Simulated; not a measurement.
`[F][Ga]([F])[CH2][SeH]` + H₂O → `[OH][Ga]([F])[F]` + `C[SeH]` at 298.15 K and 1 bar (formal hydrolysis of a Ga–C bond).

Computed with an electronic-structure code on PBE0-D4/def2-TZVP structures; ΔE is electronic, products minus reactants. CCSD(T)/CBS is the MP2 limit (def2-TZVPP, def2-QZVPP) plus CCSD(T) − MP2 in def2-TZVPP, frozen cores. This one scheme is used for every species. For Ga, Se outer-core shells are correlated without core-valence functions, which leaves a few kJ/mol of doubt a bond. Scalar relativity is left out up to krypton. One conformer a species, not always the lowest.

```tsv
species	CCSD(T)/CBS energy (Eh)	H − E (kJ/mol)	S (J/(mol·K))
`[F][Ga]([F])[CH2][SeH]`	-4564.17604	125.5	384.2
H₂O	-76.37941	66.4	188.7
`[OH][Ga]([F])[F]`	-2199.41346	63.3	313.3
`C[SeH]`	-2441.15625	129.5	267.5
```

H − E and S are ideal-gas, rigid-rotor, harmonic terms from PBE0-D4/def2-TZVP, for one conformer and one mirror image of each species. 1 Eh = 2625.50 kJ/mol, R = 8.31446 J/(mol·K).

Problem. By hand: ΔE, ΔH, ΔS and ΔG.

Solution. ΔE = (-2199.41346) + (-2441.15625) − (-4564.17604) − (-76.37941) = -0.01426 Eh = -37.4 kJ/mol. Δ(H − E) = 63.3 + 129.5 − 125.5 − 66.4 = 0.9, so ΔH = -36.5 kJ/mol. ΔS = 313.3 + 267.5 − 384.2 − 188.7 = 7.9 J/(mol·K). ΔG = -36.5 − 298.15 × (7.9)/1000 = -38.9 kJ/mol.

Problem. By hand: the equilibrium constant, and the temperature at which ΔG would vanish if ΔH and ΔS stayed fixed.

Solution. log₁₀ K = −ΔG/(RT ln 10) = 6.8. ΔH and −TΔS have one sign here, so there is no such temperature.

The number of gas molecules stays the same, so ΔS is small and ΔH decides. A doubt of 5 kJ/mol in ΔE shifts log₁₀ K by 0.9 here. Other conformers and mirror images would add mixing entropy, several J/(mol·K) or more a flexible species. Modes under 60 cm⁻¹, often nearly free rotors, make the harmonic entropy too high. These are equilibria of isolated gas molecules and say nothing of rates. Largest T1 diagnostic: 0.015 (customary marks: 0.02 for closed shells, 0.045 for open ones).

ΔS is within the doubt of such terms, so its sign, and with it that verdict, could turn.

Wall times of runs on species here (3 to 8 atoms): PBE0-D4/def2-TZVPP single point (4 runs), 0.2 to 4.6 s each on 2 to 4 threads; CCSD(T)/def2-QZVPP single point, 1.4 s on 2 threads; MP2/def2-QZVPP single point (3 runs), 6.5 to 29 s each on 2 to 4 threads; PBE0-D4/def2-TZVP relaxation (4 runs), 0.8 s to 1.8 min each on 2 to 4 threads; CCSD(T)/def2-TZVPP single point (4 runs), 0.3 s to 5.2 min each on 2 to 4 threads; PBE0-D4/def2-TZVP vibrational analysis (4 runs), 0.8 s to 3.2 min each on 2 to 4 threads. They ran on Arm Neoverse V1 or Arm Neoverse V2 (where recorded). Some hosts were shared, so the times are rough. The program was a development build.
